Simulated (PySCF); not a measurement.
**Hs⁸⁶⁺: ionisation energy**

Hs⁸⁶⁺ [Ar] 3d4 [3d3/2^4, M_J = 0] → Hs⁸⁷⁺ [Ar] 3d3 [3d3/2^3, M_J = 3/2], as a difference of total energies. Computed with PySCF 2.14 in an even-tempered Gaussian basis (14 s from 38 bohr⁻², ratio 2.8; 13 p from 50 bohr⁻², ratio 2.8; 8 d from 50 bohr⁻², ratio 2.8; 3 f from 160 bohr⁻², ratio 3), with the two-component X2C-1e Hamiltonian. Correlated levels: [Ne] frozen; the 58 highest virtual spinors dropped. "Screened" scales the spin-orbit matrix elements by Boettger's factors to mimic the two-electron term; Breit and QED terms are absent.

```
                    method  ionisation energy (eV)
           GHF (spin-free)                 12680.0
          GMP2 (spin-free)                 12680.1
 GHF (screened spin-orbit)                 12919.0
GMP2 (screened spin-orbit)                 12920.0
```

Breit and QED terms and the two-electron picture change are absent.

The spin-free rows relax to the high-spin LS determinant and lack the spin-orbit shift.

The labels give the starting determinants; with spin-orbit coupling the two ends relaxed to ⟨J²⟩ = 0.00, ⟨L²⟩ = 2.77, ⟨S²⟩ = 2.77 and ⟨J²⟩ = 3.75, ⟨L²⟩ = 7.66, ⟨S²⟩ = 2.33.

For comparison: 12910 ± 240 eV (theoretical estimate listed by NIST; NIST Atomic Spectra Database, ionization energies).
